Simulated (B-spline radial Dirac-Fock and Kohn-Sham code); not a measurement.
Atomic SCF run for U

ΔSCF core binding energies without Breit or QED terms, calculated with an atomic code on a B-spline grid.

Input (task.json):

```json
{"items": [{"Z": 92, "q": 0, "cfg": [[1, 0, 2], [2, 0, 2], [2, 1, 6], [3, 0, 2], [3, 1, 6], [3, 2, 10], [4, 0, 2], [4, 1, 6], [4, 2, 10], [4, 3, 14], [5, 0, 2], [5, 1, 6], [5, 2, 10], [5, 3, 3], [6, 0, 2], [6, 1, 6], [6, 2, 1], [7, 0, 2]], "A": 238, "rrms": 5.8571, "do": "settings", "holes": ["K", "L3", "M5"],
  "settings": [{"rel": "dirac", "method": "hf", "nuc": "fermi", "radius_factor": 1.0, "rmax": 45.0, "h": 0.3, "order": 7, "points": 10, "c_factor": 1.0, "maxit": 60, "damp": 0.5, "ndamp": 3, "tol": 1e-08}]}]}
```

Command: `python xray2_run.py task.json out`

Ground-state iterations:

```
iter   energy (Ha)        error
   1   -28046.19974750  3.59e+00
   2   -28050.25972597  2.82e-01
   3   -28051.96514292  8.40e-02
   4   -28052.15884556  3.69e-02
   5   -28052.19114906  1.21e-02
   6   -28052.19611065  4.77e-03
   7   -28052.19671213  1.56e-03
   8   -28052.19685312  9.07e-04
   9   -28052.19690535  2.21e-04
  10   -28052.19690699  3.08e-05
  11   -28052.19690708  4.25e-06
  12   -28052.19690708  7.37e-07
```

The ground state converged in 12 iterations, with total energy -28052.19691 Ha, virial ratio 1.81829 and highest orbital energy -4.99 eV. ΔSCF binding energies: K (1s) 116333.8 eV, L3 (2p3/2) 17230.7 eV, M5 (3d5/2) 3565.2 eV.
